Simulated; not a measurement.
Hs, configuration [Rn] 5f14 6d6 7s2 (the NIST ground configuration). All-electron calculation, scalar-relativistic Kohn-Sham, r2SCAN, spin-polarised, spherical densities, finite nucleus; open shells are filled with parallel spins first (spin-orbit coupling, left out, can overturn this in heavy ions); meta-GGA in the generalised Kohn-Sham scheme; Fermi nuclear charge, rms radius 5.97 fm (estimated from 0.836 A^(1/3) + 0.57 fm). Program: a radial shooting solver on a logarithmic mesh with Libxc functionals.

Unscreened Slater integrals over Kohn-Sham orbitals (eV). They are taken over the spin-up orbitals.

F0(6d,6d): 12.139
F2(6d,6d): 6.3084
F4(6d,6d): 4.1617
F0(6d,7s): 10.140
G2(6d,7s): 3.7710
F0(6d,5f): 15.481
F2(6d,5f): 4.3464
F4(6d,5f): 2.1266
G1(6d,5f): 1.6095
G3(6d,5f): 1.3768
G5(6d,5f): 1.0894
F0(7s,7s): 9.0942
F0(7s,5f): 11.682
G3(7s,5f): 0.50779
F0(5f,5f): 30.644
F2(5f,5f): 15.505
F4(5f,5f): 10.281
F6(5f,5f): 7.6167

Derived for the open shells (J is the average intra-shell exchange parameter used in DFT+U). 6d: Racah B = F2/49 - 5 F4/441 = 0.08156 eV, C = 35 F4/441 = 0.3303 eV, C/B = 4.05, F4/F2 = 0.660, J = (F2 + F4)/14 = 0.7479 eV.

The calculation behind this took 0.35 s (wall time) on one thread (processor not recorded).
